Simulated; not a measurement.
`N=C=C([SiH3])[SeH]` and `CC([SeH])=C=N` differ in one atom or group.

PBE0-D4/def2-TZVP geometries, multiplicity 1. Each molecule was computed in one conformer, which needn't be the lowest.

Scalar relativity is left out up to krypton.

```tsv
property	`N=C=C([SiH3])[SeH]`
HOMO–LUMO gap (B3LYP/def2-TZVPP) / eV	5.29
size of the dipole moment (B3LYP/def2-TZVPP) / D	1.89
size of the dipole moment (PBE/def2-TZVPP) / D	1.87
HOMO–LUMO gap (PBE0/def2-TZVPP) / eV	5.73
HOMO energy (PBE0/def2-TZVPP) / eV	-6.79
HOMO energy (PBE/def2-TZVPP) / eV	-5.64
```

Task: What does the change do to each property? (Best estimate.)

Result: The calculation gave: 
```csv
property,`CC([SeH])=C=N`,shift
HOMO–LUMO gap (B3LYP/def2-TZVPP) / eV,5.40,0.11
size of the dipole moment (B3LYP/def2-TZVPP) / D,2.12,0.23
size of the dipole moment (PBE/def2-TZVPP) / D,2.07,0.20
HOMO–LUMO gap (PBE0/def2-TZVPP) / eV,5.84,0.11
HOMO energy (PBE0/def2-TZVPP) / eV,-6.55,0.24
HOMO energy (PBE/def2-TZVPP) / eV,-5.41,0.23
```

With PBE0 the HOMO rises by 0.24 eV and the LUMO rises by 0.35 eV, so the gap widens by about 0.11 eV. PBE moves the HOMO by 0.23 eV and ωB97M-V by 0.26 eV. Dipoles are sizes alone; their direction can turn.

B3LYP here is the variant with VWN-RPA as its local correlation; programs differ in this.

Spin–orbit coupling is left out; it splits and shifts lone-pair levels of the heavy atoms by tenths of an eV.

Positive LUMOs are unbound, so they and the gaps depend on the basis.

Wall times of runs on species here (10 atoms): PBE0-D4/def2-TZVPP single point (2 runs), 2 to 4.1 s each; B97M-V/def2-TZVPP single point, 11 s; wB97M-V/def2-TZVPP single point (2 runs), 6 to 16 s each; PBE0-D4/def2-TZVP relaxation (2 runs), 25 to 58 s each; PBE0-D4/def2-TZVP vibrational analysis, 3.4 min. They ran on 4 threads of Arm Neoverse V1 or Intel Xeon 6975P-C. The hosts were shared with other jobs. The program was a development build.
